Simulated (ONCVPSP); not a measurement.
**Building the ONCV potential for Cm (PBEsol, scalar-relativistic).**

The input file (ONCVPSP 4.0.1):

```
# ATOM AND REFERENCE CONFIGURATION
# atsym  z   nc   nv     iexc    psfile
  Cm 96.00   15    4  -116133      upf
#
#   n    l    f
    1    0    2.00
    2    0    2.00
    2    1    6.00
    3    0    2.00
    3    1    6.00
    3    2   10.00
    4    0    2.00
    4    1    6.00
    4    2   10.00
    4    3   14.00
    5    0    2.00
    5    1    6.00
    5    2   10.00
    6    0    2.00
    6    1    6.00
    5    3    7.00
    6    2    1.00
    7    0    1.00
    7    1    1.00
#
# PSEUDOPOTENTIAL AND OPTIMIZATION
# lmax
    3
#
#   l,   rc,      ep,       ncon, nbas, qcut
    0    2.95    0.00    4    7    2.20
    1    3.60    0.00    4    7    2.70
    2    4.00    0.00    4    9    4.60
    3    1.35    0.00    4    8   13.60
#
# LOCAL POTENTIAL
# lloc, lpopt,  rc(5),   dvloc0
    4    5    0.95    0.00
#
# VANDERBILT-KLEINMAN-BYLANDER PROJECTORs
# l, nproj, debl
    0    1    1.30
    1    2    1.00
    2    2    2.80
    3    1    3.80
#
# MODEL CORE CHARGE
# icmod, fcfact, rcfact
    3    5.50    1.35
#
# LOG DERIVATIVE ANALYSIS
# epsh1, epsh2, depsh
   -2.00    5.00    0.02
#
# OUTPUT GRID
# rlmax, drl
    6.00    0.01
#
# TEST CONFIGURATIONS
# ncnf
    4
# nvcnf
#   n    l    f
    4
    5    3    7.00
    6    2    1.00
    7    0    2.00
    7    1    0.00
#
    4
    5    3    7.00
    6    2    1.00
    7    0    1.00
    7    1    0.00
#
    4
    5    3    7.00
    6    2    1.00
    7    0    0.00
    7    1    0.00
#
    4
    5    3    6.00
    6    2    2.00
    7    0    1.00
    7    1    0.00
#
```

Command:

```bash
oncvpsp.x < Cm.dat > Cm.out
```

Resulting log (shortened: citation, most of the input echo, consistency checks and plot data are left out):

```
ONCVPSP  (Optimized Norm-Conservinng Vanderbilt PSeudopotential)
scalar-relativistic version 4.0.1

#   n    l    f        energy (Ha)
    1    0    2.00    -4.7386975E+03
    2    0    2.00    -9.0088274E+02
    2    1    6.00    -7.3584109E+02
    3    0    2.00    -2.3070099E+02
    3    1    6.00    -1.8539779E+02
    3    2   10.00    -1.4888261E+02
    4    0    2.00    -6.0377167E+01
    4    1    6.00    -4.5618950E+01
    4    2   10.00    -3.1736570E+01
    4    3   14.00    -1.7342958E+01
    5    0    2.00    -1.3813438E+01
    5    1    6.00    -9.1495185E+00
    5    2   10.00    -4.5040143E+00
    6    0    2.00    -2.1210419E+00
    6    1    6.00    -1.0129917E+00
    5    3    7.00    -3.0830399E-01
    6    2    1.00    -1.1865190E-01
    7    0    1.00    -2.0298439E-01
    7    1    1.00    -6.6673822E-02

Reference configufation results
  iterations    32
  all-electron total energy (Ha)   -3.12181074D+04

Begin loop to  construct optimized pseudo wave functions
and semi-local pseudopoentials for all angular momenta

Calculating optimized projector #   1

 for l=   0

    Fraction of norm inside rc  0.287605
    Optimizing pswf for qcut=   2.19 a_B^-1,  ecut=   2.41 Ha
    Residual kinetic energy error=  4.86D-04 Ha
 ERROR pspot:  first pseudo wave function has node,          program will stop
 ERROR pspot: try changing psp parameters for this l
```

The run stopped because the optimised pseudo-wave of the first projector has a node, so the radial equation cannot be inverted for a potential.

The run took about 0.4 s on one core of a shared server CPU.
